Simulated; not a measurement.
Results of a calculation; reference values are marked as such.
Species: Ac. Configuration: [Rn] 7s2 7p1 (not the ground configuration).

Code: a radial shooting solver on a logarithmic mesh with Libxc functionals. Model: Dirac Kohn-Sham, OLYP, spin-unpolarised, spherical densities, finite nucleus; open shells fill j = l - 1/2 first; Fermi nuclear charge, rms radius 5.6697 fm.

Energy parts (hartree):
part                       energy
total                 -25781.8832
kinetic                31010.0944
electron-nucleus      -66021.8357
Hartree                 9688.8234
exchange-correlation    -458.9653

Orbitals (lengths in bohr, moments of r in powers of bohr):
| orbital | occ. | eigenvalue (hartree) | <r^4> |
|---|---|---|---|
| 1s1/2 | 2 | -3922.995 | 2.338e-07 |
| 2s1/2 | 2 | -723.9209 | 0.00003224 |
| 2p1/2 | 2 | -697.8961 | 0.00001859 |
| 2p3/2 | 4 | -578.5117 | 0.00003333 |
| 3s1/2 | 2 | -180.6220 | 0.001149 |
| 3p1/2 | 2 | -168.6776 | 0.0009795 |
| 3p3/2 | 4 | -141.4098 | 0.001501 |
| 3d3/2 | 4 | -122.0676 | 0.0009585 |
| 3d5/2 | 6 | -116.4339 | 0.001085 |
| 4s1/2 | 2 | -44.94377 | 0.02381 |
| 4p1/2 | 2 | -39.59583 | 0.02444 |
| 4p3/2 | 4 | -32.60248 | 0.03625 |
| 4d3/2 | 4 | -23.96226 | 0.03896 |
| 4d5/2 | 6 | -22.66367 | 0.04356 |
| 4f5/2 | 6 | -11.32781 | 0.05024 |
| 4f7/2 | 8 | -11.00016 | 0.05310 |
| 5s1/2 | 2 | -9.70495 | 0.4590 |
| 5p1/2 | 2 | -7.68611 | 0.5645 |
| 5p3/2 | 4 | -6.11326 | 0.8484 |
| 5d3/2 | 4 | -3.15991 | 1.564 |
| 5d5/2 | 6 | -2.93157 | 1.773 |
| 6s1/2 | 2 | -1.56082 | 11.56 |
| 6p1/2 | 2 | -0.99627 | 19.16 |
| 6p3/2 | 4 | -0.74232 | 31.36 |
| 7s1/2 | 2 | -0.16787 | 595.2 |
| 6d3/2 | 0 | -0.12822 | 269.2 |
| 6d5/2 | 0 | -0.11146 | 339.1 |
| 7p1/2 | 1 | -0.07350 | 1922 |
| 7p3/2 | 0 | -0.05279 | 3692 |

The highest occupied level is 7p1/2 at -2.000 eV. The configuration is held as typed, so some empty levels lie below it. The density falls to 0.001 e/bohr^3 at r = 5.77 bohr. Summed over all electrons, <r^2> = 126.4 bohr^2, which gives a Langevin (diamagnetic) susceptibility term of -100 x 10^-6 cm^3/mol.

The calculation behind this took 0.25 s (wall time) on one thread (processor not recorded).
